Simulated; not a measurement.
Reactions of H4O3SiTe, SMILES `O[Si](O)(O)[TeH]`.

Program: an electronic-structure code. Geometries: PBE0-D4/def2-TZVP. ΔE: electronic, gas phase. CBS: MP2 limit from def2 TZ/QZ plus the TZ coupled-cluster correction, frozen cores. This one scheme is used for every species. def2 core potentials past Kr. For Se, Te outer-core shells are correlated without core-valence functions, which leaves a few kJ/mol of doubt a bond. Scalar relativity is left out up to krypton. One conformer a species, not always the lowest.

| reaction | CCSD(T)/CBS(def2) (kcal/mol) |
| --- | --- |
| `O[Si](O)(O)[TeH]` + `BO` → `OB[TeH]` + `O[SiH](O)O` | 1.1 |
| `O[Si](O)(O)[TeH]` + `[SiH3][NH][AlH][SeH]` → `[SiH3][NH][AlH][TeH]` + `O[Si](O)(O)[SeH]` | ? |
| `O[Si](O)(O)[TeH]` + `C=CS` → `C=CS[Si](O)(O)O` + H₂Te | ? |
| `O[Si](O)(O)[TeH]` + `O[SiH2]F` → `O[Si](O)(O)O[SiH2]F` + H₂Te | -19.0 |
| `O[Si](O)(O)[TeH]` + `C[SiH2]O` → `O[SiH2]C[TeH]` + `O[SiH](O)O` | 18.8 |
| `O[Si](O)(O)[TeH]` + `NBF` → `NB(F)[TeH]` + `O[SiH](O)O` | 4.8 |
| `O[Si](O)(O)[TeH]` + H₂ → H₂Te + `O[SiH](O)O` | 9.0 |

**Question.** Fill in the missing values. (An estimate is asked.)

**Answer.** Computed: `O[Si](O)(O)[TeH]` + `[SiH3][NH][AlH][SeH]` → `[SiH3][NH][AlH][TeH]` + `O[Si](O)(O)[SeH]`: -1.0 kcal/mol; `O[Si](O)(O)[TeH]` + `C=CS` → `C=CS[Si](O)(O)O` + H₂Te: -1.4 kcal/mol.

Largest T1 diagnostic: 0.014, for `BO`.

Wall times of runs on species here (2 to 13 atoms): PBE0-D4/def2-TZVP relaxation (17 runs), 0.15 s to 3.6 min each on 2 to 4 threads, plus one NVIDIA H100 GPU for 3 of the runs; PBE0-D4/def2-TZVP vibrational analysis (11 runs), 0.15 s to 2.5 min each on 2 to 4 threads. They ran on various AMD EPYC, Arm Neoverse and Intel Xeon processors (where recorded). Some hosts and some GPUs were shared, and the program was a development build.
